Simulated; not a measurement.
**Ligand exchange through a proton shuttle**

Start structure (BNH5F3, singlet), relaxed at PBE0-D4/def2-TZVP:

```
10
angstrom
B -0.5253 -0.0484 -0.8029
H 0.1362 0.9740 -1.0172
F -0.0271 -1.1615 -1.4330
F -1.8685 0.1552 -0.9955
H 0.6090 -0.3619 1.0799
N -0.3728 -0.3815 0.8067
H 1.5382 0.9822 -0.3492
F 2.1469 0.8460 0.3544
H -0.7588 -1.3039 0.9911
H -0.8778 0.2996 1.3654
```

The step: BHF₂ ([F][BH][F]) + NH₃ + HF → BNH₂F₂ ([NH2][B]([F])[F]) + HF + H₂; bonds formed: H2–H7, H5–F8; dative contacts that become bonds: B1–N6; bonds broken: B1–H2, H5–N6, H7–F8. Program: an electronic-structure code. Basis: def2-TZVPP and def2-QZVPP. Cores are frozen in the correlated methods. Extrapolation: Hartree–Fock as exp(−7.88 √X), correlation as X^−2.97. Energies below are by CCSD(T) at an estimated basis limit (MP2 extrapolated from triple and quadruple zeta, plus CCSD(T) − MP2 in triple zeta).

**Question.** What are the electronic barrier and the energy of the step, from the start structure to the end structure? (To be estimated.)

**Answer.** Computed: Barrier 1.240 eV; step energy -0.079 eV (downhill); reverse barrier, their difference, 1.319 eV. Barrier and step energy count from the start structure, the reverse barrier from the end structure.

The saddle point: One imaginary mode of 1129i cm⁻¹.
```
 pair  start (Å)  saddle (Å)  end (Å)
B1–N6       1.65        1.53     1.42
H2–H7       1.55        0.87     0.75
H5–F8       2.09        1.19     0.94
B1–H2       1.24        1.50     3.11
H5–N6       1.02        1.23     1.82
H7–F8       0.94        1.38     2.61
```

Zero-point energy (harmonic, PBE0-D4): ZPE is 1.937 eV at the start and 1.755 eV at the saddle, so the barrier goes from 1.240 to 1.057 eV.

No T1 diagnostic of these runs exceeds 0.013.

Labels in which every atom is bracketed show which atoms are joined, not bond orders.

For scale, one of the runs: CCSD(T)/def2-TZVPP, 225 basis functions, launched by `dft run in.yaml --threads 4 --pin off --events-out ev --progress --plain --max-ram 9574MiB`. Hardware: 4 CPU threads of an Intel Xeon, shared host. Wall time 2.8 min; peak host memory 4.2 GiB.
